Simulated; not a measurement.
Reactions of `[OH][SnH2][CH2][SiH3]`.

Program: an electronic-structure code. Geometries: PBE0-D4/def2-TZVP. ΔE: electronic, gas phase. CBS: MP2 limit from def2 TZ/QZ plus the TZ coupled-cluster correction, frozen cores. This one scheme is used for every species, atoms too. Functionals use def2-TZVPP. No spin–orbit coupling; open shells (•) take unrestricted orbitals. Spin–orbit coupling would lower the free atoms: a little for C, O, Si; strongly for Sn. Elements past krypton have def2 core potentials. For In, Se, Sn outer-core shells are correlated without core-valence functions, so the limit isn't a true one: a few kJ/mol of doubt a bond, and 10 to 20 or more in all where bonds break to atoms. Scalar relativity is left out up to krypton. Each species was taken in one conformer, which may not be the lowest.

```csv
reaction,CCSD(T)/CBS(def2) (kJ/mol)
`[OH][SnH2][CH2][SiH3]` + `[AlH2][NH][SiH3]` → `[OH][SnH2][NH][SiH3]` + `[AlH2][CH2][SiH3]`,74
`[OH][SnH2][CH2][SiH3]` → C• + 8 H• + O• + Si• + Sn•,?
`[OH][SnH2][CH2][SiH3]` → `O[SiH2][CH2][SnH3]`,-69
`[OH][SnH2][CH2][SiH3]` + H₂O → `O[CH2][SnH2][OH]` + SiH₄,?
`[OH][SnH2][CH2][SiH3]` → `[CH2][SiH3]`• + `[OH][SnH2]`•,314
`[OH][SnH2][CH2][SiH3]` + `NC=O` → `O=C[NH][SnH2][OH]` + `C[SiH3]`,-43
`[OH][SnH2][CH2][SiH3]` + H–F → `[OH][SnH2][F]` + `C[SiH3]`,-67
`[OH][SnH2][CH2][SiH3]` + H₂Se → `[OH][SnH2][SeH]` + `C[SiH3]`,-92
`[OH][SnH2][CH2][SiH3]` + `NCF` → `FCNC[SiH3]` + `[OH][SnH3]`,?
`[OH][SnH2][CH2][SiH3]` + `C[N](C)[InH][SH]` → `[SiH3][CH2][SnH2][SH]` + `C[N](C)[InH][OH]`,16
```

Problem. Fill in the missing values. (Estimate.)

Solution. Computed: `[OH][SnH2][CH2][SiH3]` → C• + 8 H• + O• + Si• + Sn•: +3775.5 kJ/mol; `[OH][SnH2][CH2][SiH3]` + H₂O → `O[CH2][SnH2][OH]` + SiH₄: +124.6 kJ/mol; `[OH][SnH2][CH2][SiH3]` + `NCF` → `FCNC[SiH3]` + `[OH][SnH3]`: +86.9 kJ/mol.

Largest T1 diagnostic: 0.017, for `[OH][SnH2]`•.

Wall times of runs on species here (2 to 13 atoms): PBE0-D4/def2-TZVPP single point (23 runs), 0.15 to 3.8 s each on 2 to 4 threads, plus one NVIDIA H100 GPU for 2 of the runs; PBE0-D4/def2-TZVP vibrational analysis (16 runs), 0.8 s to 6.8 min each on 2 to 4 threads, plus one NVIDIA H100 GPU for one of the runs. They ran on various AMD EPYC, Arm Neoverse and Intel Xeon processors (where recorded). Some hosts and some GPUs were shared with other jobs. The program was a development build.
